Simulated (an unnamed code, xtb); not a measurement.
**A geometry optimisation of CH5AlFO+ with r2SCAN-D4/def2-SVP**

The starting geometry of this gas-phase singlet has its atoms placed at random.

| atom | x (Å) | y (Å) | z (Å) |
| --- | --- | --- | --- |
| C | 1.1376 | -0.7452 | -1.0190 |
| Al | 0.2468 | 0.1548 | 0.1983 |
| F | -1.7763 | 0.1932 | 0.1379 |
| O | -0.8420 | -1.5057 | -1.5295 |
| H | 1.5783 | 1.8319 | 0.7173 |
| H | -1.8136 | 1.1448 | -0.4870 |
| H | -0.9465 | -0.3614 | 0.1371 |
| H | 0.1838 | 1.3644 | 1.3445 |
| H | 1.2719 | -1.0969 | 0.7863 |

Q: Guess where an optimisation with r2SCAN-D4/def2-SVP ends from this start.

A: It loosens into CH4AlO + FH, which stay close as a complex (formulas without charges). Distances that change by over a tenth: C1–Al2 (1.76 → 2.16 Å), Al2–H7 (1.30 → 1.56 Å), Al2–H8 (1.67 → 2.04 Å), H5–H8 (1.60 → 0.78 Å). Contacts that open: Al2–F3 (2.02 → 2.92 Å), F3–H7 (1.00 → 2.94 Å). Contacts that close: C1–O4 (2.18 → 1.12 Å), F3–H6 (1.14 → 0.93 Å).

The energy falls by 20.49 eV over 26 steps:

```tsv
step	E − E(last) (eV)
1	20.493
4	8.885
7	4.687
9	2.312
12	1.239
15	0.757
18	0.310
20	0.090
23	0.004
26	0.000
```

Final geometry (Å):

```xyz
9

C     0.1653   -0.9400   -1.1546
Al    0.4812   -0.5041    0.9340
F    -1.4979    0.9780   -0.6247
O     0.0322   -1.2418   -2.2260
H     0.9218    1.4255    0.7024
H    -2.3947    1.2389   -0.5981
H    -0.8665   -0.7426    1.6780
H     0.1743    1.4614    0.4890
H     2.0242   -0.6952    1.0862
```

From the same start GFN2-xTB ends elsewhere, differing in C1–H9 (1.11 against 2.92 Å here), Al2–F3 (1.89 against 2.92 Å here), Al2–H5 (1.52 against 1.99 Å here), Al2–H7 (3.68 against 1.56 Å here), Al2–H8 (1.58 against 2.04 Å here), Al2–H9 (2.69 against 1.56 Å here).

From so rough a start the end depends on the optimiser's path, so another program may land elsewhere. No frequencies were run, so the end isn't proven a minimum. Run with the unnamed code, 37 s on 2 threads of AMD EPYC 7R43 64-Core Processor (Zen 3), on a shared host.
